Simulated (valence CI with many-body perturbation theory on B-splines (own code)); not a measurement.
Forbidden lines of Es XCIII

Method: configuration interaction combined with many-body perturbation theory (CI+MBPT): five valence electrons over a frozen Dirac-Fock core [He], a basis of 9 s, 9 p, 8 d, 6 f, 3 g, 1 h functions for each j, with the one-electron correlation potential Σ1, the two-electron term Σ2, the three-electron term Σ3, Breit, model QED; selected CI, second order for the rest (own B-spline code, finite nucleus).

No measured spectrum was set against this ion. As an estimate, large intervals hold to a few tenths of a per cent, small ones and those within an open d or f shell to about a per cent. Among the levels kept, up to 1500 cm⁻¹ of a level comes from second order outside the variational space, and about a tenth of that is noise between levels of different J, which matters for small intervals.

Lines 1 to 50 of 77 in falling wavelength, among levels below 194610 × 10³ cm⁻¹, chosen from the decays that carry over 1 % of a level's rate. Wavelengths and rates use the calculated energies. Electric multipoles are in the length gauge, E1 and E2 with the static RPA response of the core. Weak lines are less certain than strong ones. Lines between different terms over intervals too small for the method are left out, as are lines whose strength nearly cancels. The highest levels of a list are the least certain.

Levels are named by their leading jj configuration (3d3/2^4 stands for four electrons in 3d with j = 3/2), which in mixed levels can hold well under half, so a name can repeat and another be missing. Letters in brackets count levels of one name in rising energy.

| λ vac (Å) | Upper | Lower | Type | A (s⁻¹) | Branch % |
| --- | --- | --- | --- | --- | --- |
| 2.170 | (2s^2 2p1/2 2p3/2^2) J=3/2 | (2s^2 2p1/2^2 2p3/2) J=3/2 | M1 | 1.56e+12 | 99.3 |
| 2.168 | (2s 2p1/2^2 2p3/2 3p3/2) J=7/2 | (2s^2 2p1/2^2 3d5/2) J=5/2 | M1 | 2.94e+11 | 1.0 |
| 2.163 | (2s^2 2p1/2 2p3/2^2) J=5/2 | (2s^2 2p1/2^2 2p3/2) J=3/2 | M1 | 2.57e+11 | 87.8 |
| 2.163 | (2s^2 2p1/2 2p3/2^2) J=5/2 | (2s^2 2p1/2^2 2p3/2) J=3/2 | E2 | 3.59e+10 | 12.2 |
| 2.161 | (2s^2 2p1/2 2p3/2 3p3/2) J=5/2 [a] | (2s^2 2p1/2^2 3p3/2) J=3/2 | M1 | 9.87e+11 | 2.3 |
| 2.159 | (2s^2 2p1/2 2p3/2 3p3/2) J=1/2 [a] | (2s^2 2p1/2^2 3p3/2) J=3/2 | M1 | 7.49e+11 | 1.6 |
| 2.159 | (2s^2 2p3/2^3) J=3/2 | (2s^2 2p1/2 2p3/2^2) J=1/2 | M1 | 3.92e+11 | 8.7 |
| 2.157 | (2s^2 2p1/2 2p3/2 3p1/2) J=1/2 | (2s^2 2p1/2^2 3p1/2) J=1/2 | M1 | 1.06e+12 | 9.4 |
| 2.155 | (2s^2 2p1/2 2p3/2 3p1/2) J=3/2 [a] | (2s^2 2p1/2^2 3p1/2) J=1/2 | M1 | 7.40e+11 | 5.7 |
| 2.155 | (2s^2 2p1/2 2p3/2 3d5/2) J=9/2 | (2s^2 2p1/2^2 3d5/2) J=5/2 | E2 | 1.97e+10 | 1.1 |
| 2.143 | (2s^2 2p1/2 2p3/2 3p3/2) J=3/2 [b] | (2s^2 2p1/2^2 3p3/2) J=3/2 | M1 | 6.16e+11 | 1.5 |
| 2.129 | (2s^2 2p1/2 2p3/2^2) J=1/2 | (2s^2 2p1/2^2 2p3/2) J=3/2 | M1 | 8.08e+11 | 96.7 |
| 2.129 | (2s^2 2p1/2 2p3/2^2) J=1/2 | (2s^2 2p1/2^2 2p3/2) J=3/2 | E2 | 2.77e+10 | 3.3 |
| 2.126 | (2s^2 2p3/2^3) J=3/2 | (2s^2 2p1/2 2p3/2^2) J=5/2 | M1 | 4.10e+11 | 9.1 |
| 2.126 | (2s^2 2p3/2^3) J=3/2 | (2s^2 2p1/2 2p3/2^2) J=5/2 | E2 | 5.87e+10 | 1.3 |
| 2.122 | (2s^2 2p1/2 2p3/2 3p1/2) J=3/2 [b] | (2s^2 2p1/2^2 3p1/2) J=1/2 | M1 | 3.20e+11 | 1.4 |
| 2.119 | (2s^2 2p3/2^3) J=3/2 | (2s^2 2p1/2 2p3/2^2) J=3/2 | M1 | 1.62e+12 | 36.1 |
| 0.7979 | (2s^2 2p1/2 2p3/2 3p1/2) J=1/2 | (2s^2 2p1/2 2p3/2^2) J=1/2 | M1 | 4.32e+11 | 3.8 |
| 0.7976 | (2s^2 2p1/2 2p3/2 3p1/2) J=3/2 [a] | (2s^2 2p1/2 2p3/2^2) J=1/2 | E2 | 1.35e+12 | 10.5 |
| 0.7976 | (2s^2 2p1/2 2p3/2 3p1/2) J=3/2 [a] | (2s^2 2p1/2 2p3/2^2) J=1/2 | M1 | 2.37e+11 | 1.8 |
| 0.7972 | (2s^2 2p1/2 2p3/2 3p1/2) J=5/2 | (2s^2 2p1/2 2p3/2^2) J=1/2 | E2 | 2.97e+12 | 19.6 |
| 0.7940 | (2s^2 2p1/2^2 3p1/2) J=1/2 | (2s^2 2p1/2^2 2p3/2) J=3/2 | E2 | 1.52e+13 | 91.6 |
| 0.7940 | (2s^2 2p1/2^2 3p1/2) J=1/2 | (2s^2 2p1/2^2 2p3/2) J=3/2 | M1 | 1.30e+12 | 7.8 |
| 0.7933 | (2s^2 2p1/2 2p3/2 3p1/2) J=1/2 | (2s^2 2p1/2 2p3/2^2) J=5/2 | E2 | 3.09e+12 | 27.4 |
| 0.7931 | (2s^2 2p1/2 2p3/2 3p1/2) J=3/2 [a] | (2s^2 2p1/2 2p3/2^2) J=5/2 | M1 | 8.28e+11 | 6.4 |
| 0.7931 | (2s^2 2p1/2 2p3/2 3p1/2) J=3/2 [a] | (2s^2 2p1/2 2p3/2^2) J=5/2 | E2 | 2.58e+11 | 2.0 |
| 0.7930 | (2s^2 2p1/2 2p3/2 3p1/2) J=3/2 [b] | (2s^2 2p1/2 2p3/2^2) J=1/2 | E2 | 1.62e+12 | 6.9 |
| 0.7926 | (2s^2 2p1/2 2p3/2 3p1/2) J=5/2 | (2s^2 2p1/2 2p3/2^2) J=5/2 | E2 | 8.59e+12 | 56.8 |
| 0.7926 | (2s^2 2p1/2 2p3/2 3p1/2) J=5/2 | (2s^2 2p1/2 2p3/2^2) J=5/2 | M1 | 6.20e+11 | 4.1 |
| 0.7924 | (2s^2 2p1/2 2p3/2 3p1/2) J=1/2 | (2s^2 2p1/2 2p3/2^2) J=3/2 | E2 | 4.64e+12 | 41.2 |
| 0.7924 | (2s^2 2p1/2 2p3/2 3p1/2) J=1/2 | (2s^2 2p1/2 2p3/2^2) J=3/2 | M1 | 1.11e+12 | 9.8 |
| 0.7921 | (2s^2 2p1/2 2p3/2 3p1/2) J=3/2 [a] | (2s^2 2p1/2 2p3/2^2) J=3/2 | E2 | 8.85e+12 | 68.6 |
| 0.7917 | (2s^2 2p1/2 2p3/2 3p1/2) J=5/2 | (2s^2 2p1/2 2p3/2^2) J=3/2 | E2 | 2.15e+12 | 14.2 |
| 0.7885 | (2s^2 2p1/2 2p3/2 3p1/2) J=3/2 [b] | (2s^2 2p1/2 2p3/2^2) J=5/2 | E2 | 8.37e+12 | 35.8 |
| 0.7875 | (2s^2 2p1/2 2p3/2 3p1/2) J=3/2 [b] | (2s^2 2p1/2 2p3/2^2) J=3/2 | E2 | 9.97e+11 | 4.3 |
| 0.7875 | (2s^2 2p1/2 2p3/2 3p1/2) J=3/2 [b] | (2s^2 2p1/2 2p3/2^2) J=3/2 | M1 | 6.12e+11 | 2.6 |
| 0.7249 | (2s 2p1/2^2 2p3/2 3p3/2) J=7/2 | (2s 2p1/2^2 2p3/2^2) J=3/2 | E2 | 4.14e+11 | 1.5 |
| 0.7179 | (2s 2p1/2^2 2p3/2 3p3/2) J=7/2 | (2s 2p1/2^2 2p3/2^2) J=5/2 | E2 | 3.95e+12 | 14.0 |
| 0.7175 | (2s^2 2p1/2 2p3/2 3p3/2) J=3/2 [b] | (2s^2 2p1/2 2p3/2^2) J=1/2 | E2 | 3.23e+12 | 7.7 |
| 0.7172 | (2s^2 2p1/2 2p3/2 3p3/2) J=5/2 [b] | (2s^2 2p1/2 2p3/2^2) J=1/2 | E2 | 3.32e+12 | 7.1 |
| 0.7167 | (2s 2p1/2^2 2p3/2 3p3/2) J=1/2 [b] | (2s 2p1/2^2 2p3/2^2) J=3/2 | E2 | 1.01e+13 | 2.4 |
| 0.7160 | (2s^2 2p1/2^2 3p3/2) J=3/2 | (2s^2 2p1/2^2 2p3/2) J=3/2 | E2 | 8.32e+12 | 19.5 |
| 0.7159 | (2s^2 2p1/2 2p3/2 3p3/2) J=5/2 [a] | (2s^2 2p1/2 2p3/2^2) J=5/2 | E2 | 1.32e+12 | 3.0 |
| 0.7157 | (2s^2 2p1/2 2p3/2 3p3/2) J=1/2 [a] | (2s^2 2p1/2 2p3/2^2) J=5/2 | E2 | 1.82e+12 | 4.0 |
| 0.7155 | (2s^2 2p1/2 2p3/2 3p3/2) J=3/2 [a] | (2s^2 2p1/2 2p3/2^2) J=5/2 | E2 | 4.47e+12 | 9.4 |
| 0.7154 | (2s^2 2p1/2 2p3/2 3p3/2) J=7/2 | (2s^2 2p1/2 2p3/2^2) J=5/2 | E2 | 5.98e+12 | 12.4 |
| 0.7151 | (2s^2 2p1/2 2p3/2 3p3/2) J=5/2 [a] | (2s^2 2p1/2 2p3/2^2) J=3/2 | E2 | 5.28e+12 | 12.0 |
| 0.7149 | (2s^2 2p1/2 2p3/2 3p3/2) J=1/2 [a] | (2s^2 2p1/2 2p3/2^2) J=3/2 | E2 | 4.93e+12 | 10.8 |
| 0.7147 | (2s^2 2p1/2 2p3/2 3p3/2) J=3/2 [a] | (2s^2 2p1/2 2p3/2^2) J=3/2 | E2 | 1.96e+12 | 4.1 |
| 0.7146 | (2s^2 2p1/2 2p3/2 3p3/2) J=7/2 | (2s^2 2p1/2 2p3/2^2) J=3/2 | E2 | 6.72e+11 | 1.4 |

Time and hardware: the run behind this needed 3 min (wall time) on one thread of Arm Neoverse V1. The host was shared, so the time is rough.
